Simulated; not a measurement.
Input:

Input:
```yaml
crystal:
  periodic: [false, false, false]
  atoms:
    - {symbol: Ga, position_ang: [0.04807129, 0.06649659, -0.24837761]}
    - {symbol: C, position_ang: [-0.15607964, 2.04685315, -0.28099346]}
    - {symbol: C, position_ang: [1.88277316, -0.73062659, -0.15074237]}
    - {symbol: C, position_ang: [-1.45699388, -1.08713406, -0.89257023]}
    - {symbol: H, position_ang: [0.02666227, 2.43079919, -1.28822855]}
    - {symbol: H, position_ang: [0.55478139, 2.53205218, 0.39033267]}
    - {symbol: H, position_ang: [-1.16435032, 2.34854139, 0.00847975]}
    - {symbol: H, position_ang: [2.37265206, -0.66737192, -1.12602838]}
    - {symbol: H, position_ang: [1.86077665, -1.78748044, 0.12729900]}
    - {symbol: H, position_ang: [2.52073995, -0.19678444, 0.55850191]}
    - {symbol: H, position_ang: [-1.49505407, -1.08023488, -1.98512188]}
    - {symbol: H, position_ang: [-1.34124927, -2.12928456, -0.58393385]}
    - {symbol: H, position_ang: [-2.42638803, -0.72487159, -0.54035240]}
    - {symbol: O, position_ang: [-0.40351802, -0.30912026, 1.96522661]}
    - {symbol: H, position_ang: [-1.14569641, -0.92437232, 2.01451668]}
    - {symbol: H, position_ang: [0.35686221, -0.76397989, 2.34826447]}
basis:
  gaussian:
    orbitals: def2-TZVP
hamiltonian:
  xc: {name: r2SCAN}
relax: {f_tol: 0.003, max_steps: 100}
```

Task: Which total energy does the run end on?

Result: -2120.98958 Eh (r2SCAN/def2-TZVP). The basis has 238 functions.
